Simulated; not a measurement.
Program: an electronic-structure code.

The input (input.yaml):

```yaml
crystal:
  periodic: [false, false, false]
  atoms:
    - { symbol: C, position_ang: [-1.193725, 0.487962, 0.324101] }
    - { symbol: B, position_ang: [0.327661, 0.462053, 0.843128] }
    - { symbol: C, position_ang: [1.380458, 0.609993, -0.174744] }
    - { symbol: F, position_ang: [2.699272, 0.468121, 0.091853] }
    - { symbol: Al, position_ang: [0.167466, -1.168321, -0.633531] }
    - { symbol: H, position_ang: [-1.374682, 1.0647, -0.608153] }
    - { symbol: H, position_ang: [-1.790138, 0.946632, 1.144038] }
    - { symbol: H, position_ang: [-1.747678, -0.496209, 0.213158] }
    - { symbol: H, position_ang: [0.578615, 0.079437, 1.970062] }
    - { symbol: H, position_ang: [1.228594, 1.057771, -1.186068] }
    - { symbol: H, position_ang: [-0.312419, -1.037105, -2.155107] }
    - { symbol: H, position_ang: [0.113677, -2.530234, 0.205164] }
basis:
  gaussian: { orbitals: cc-pVDZ }
hamiltonian:
  xc: lda
neb:
  order_check: false
  images: 9
  f_tol: 0.05
  max_iterations: 8
  final_atoms:
    - { symbol: H, position_ang: [1.43347083, -1.76051154, -2.34366212] }
    - { symbol: H, position_ang: [0.56592739, -2.68060855, 0.2174291] }
    - { symbol: H, position_ang: [1.11589696, 1.08503408, -1.16738546] }
    - { symbol: H, position_ang: [0.12935167, -0.2685252, 1.76095362] }
    - { symbol: H, position_ang: [-2.339303, 0.2920208, 0.67542458] }
    - { symbol: H, position_ang: [-1.65751783, 1.80578247, 1.28435679] }
    - { symbol: H, position_ang: [-1.65684396, 1.49671159, -0.48571679] }
    - { symbol: Al, position_ang: [0.96605512, -1.54850928, -0.83061865] }
    - { symbol: F, position_ang: [2.2263112, -0.27646968, -0.01623675] }
    - { symbol: C, position_ang: [0.91932661, 0.41753864, -0.31047601] }
    - { symbol: B, position_ang: [-0.11193953, 0.36355777, 0.74300707] }
    - { symbol: C, position_ang: [-1.51363445, 1.0187789, 0.50682562] }
  initial_path: idpp
```

Command:

```bash
$ dft run input.yaml --threads 2 --pin off --max-ram 3072MiB --backend cpu --events-out ev --progress --plain --runs-dir out
```

**Question.** Does this input run?

**Answer.** The program refused the input.

```
Error: 10 input errors — fix all and re-run
  1. invalid value for `neb.final_atoms`: atom 0 is H but atom 0 of crystal.atoms is C — the final endpoint must list the same atoms in the same order
  2. invalid value for `neb.final_atoms`: atom 1 is H but atom 1 of crystal.atoms is B — the final endpoint must list the same atoms in the same order
  3. invalid value for `neb.final_atoms`: atom 2 is H but atom 2 of crystal.atoms is C — the final endpoint must list the same atoms in the same order
  4. invalid value for `neb.final_atoms`: atom 3 is H but atom 3 of crystal.atoms is F — the final endpoint must list the same atoms in the same order
  5. invalid value for `neb.final_atoms`: atom 4 is H but atom 4 of crystal.atoms is Al — the final endpoint must list the same atoms in the same order
  6. invalid value for `neb.final_atoms`: atom 7 is Al but atom 7 of crystal.atoms is H — the final endpoint must list the same atoms in the same order
  7. invalid value for `neb.final_atoms`: atom 8 is F but atom 8 of crystal.atoms is H — the final endpoint must list the same atoms in the same order
  8. invalid value for `neb.final_atoms`: atom 9 is C but atom 9 of crystal.atoms is H — the final endpoint must list the same atoms in the same order
  9. invalid value for `neb.final_atoms`: atom 10 is B but atom 10 of crystal.atoms is H — the final endpoint must list the same atoms in the same order
 10. invalid value for `neb.final_atoms`: atom 11 is C but atom 11 of crystal.atoms is H — the final endpoint must list the same atoms in the same order
```

Run time: the LDA/cc-pVDZ path search behind this (12 atoms in its input) lasted 0.03 s of wall time on 2 threads of Intel Xeon Platinum 8488C (Sapphire Rapids). The host was shared, so the time is rough. The program was a development build.
